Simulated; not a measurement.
Input (B2PLYP/def2-TZVPD):

Input:
```yaml
crystal:
  periodic: [false, false, false]
  atoms:
    - {symbol: Cs, position_ang: [-0.00000000, -0.00000000, -0.35080573]}
    - {symbol: F, position_ang: [0.00000000, 0.00000000, 2.14381277]}
basis:
  gaussian:
    orbitals: def2-TZVPD
hamiltonian:
  xc: {name: B2PLYP}
total_charge: -1
magnetization: {spin_polarized: true, initial_magnetization: 1}
correlation: {electrons: outside_noble_gas}
```

End of the output:

```
mean field: 0.23 GiB planned
mean field evaluation 1: about -3168.7541 eV, gradient 1.0e2 eV
mean field evaluation 2: about -3168.8230 eV, gradient 1.0e2 eV
mean field evaluation 4: about -3234.5385 eV, gradient 8.0e1 eV
mean field evaluation 8: about -3261.2498 eV, gradient 1.4e0 eV
mean field evaluation 16: about -3261.2946 eV, gradient 1.6e-2 eV
mean field evaluation 32: about -3260.9599 eV, gradient 1.5e0 eV
mean field evaluation 64: about -3223.3652 eV, gradient 8.7e1 eV
mean field evaluation 96: about -3248.1471 eV, gradient 2.7e1 eV
mean field evaluation 128: about -3261.2920 eV, gradient 3.5e-1 eV
mean field -3261.29464329 eV, -119.8503675562 hartree, gradient 6.6e-6 eV, S^2 0.750040; 8 other end points of the search recorded, 0 dependent functions left out
5 core orbitals not correlated, not the lowest: weight in the atoms' cores, before any rotation towards them, 0.765 or more for the frozen orbitals, at most 0.254 for the correlated occupied ones
reference -3261.29475864 eV, -119.8503717949 hartree; 5, 4 occupied and 62, 63 virtual orbitals, 555 factors
second order -9.19390735 eV of doubles, -0.00000000 eV of singles
Total energy: -3263.77711362 eV, -119.9415966580 hartree
```
